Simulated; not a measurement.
The input (input.yaml):

```yaml
crystal:
  periodic: [false, false, false]
  atoms:
    - { symbol: In, position_ang: [0.714719, 0.627111, -0.489765] }
    - { symbol: F, position_ang: [1.7566, -1.13519, 0.111659] }
    - { symbol: O, position_ang: [0.351143, 0.616269, -2.439805] }
    - { symbol: O, position_ang: [1.216781, 2.202256, 0.613929] }
    - { symbol: H, position_ang: [0.545867, -1.252541, 0.391551] }
    - { symbol: Si, position_ang: [-1.233344, -1.102689, 0.687605] }
    - { symbol: H, position_ang: [0.272642, 1.513193, -2.787547] }
    - { symbol: H, position_ang: [1.59642, 1.939808, 1.461148] }
    - { symbol: H, position_ang: [-2.024201, 0.145393, 0.393472] }
    - { symbol: H, position_ang: [-1.848839, -2.210328, -0.099223] }
    - { symbol: H, position_ang: [-1.347684, -1.343282, 2.157075] }
basis:
  gaussian: { orbitals: def2-SVP }
hamiltonian:
  xc: pbe0
phonons: {}
```

Launched with:

```bash
$ dft run input.yaml --threads 2 --pin off --max-ram 3072MiB --backend cpu --events-out ev --progress --plain --runs-dir out
```

Hardware: 2 threads of Arm Neoverse N1 (shared host).

**Question.** Roughly how long does this run take, and how much memory?

**Answer.** 5.2 min, with a peak of 0.29 GiB, for 0 ionic steps.
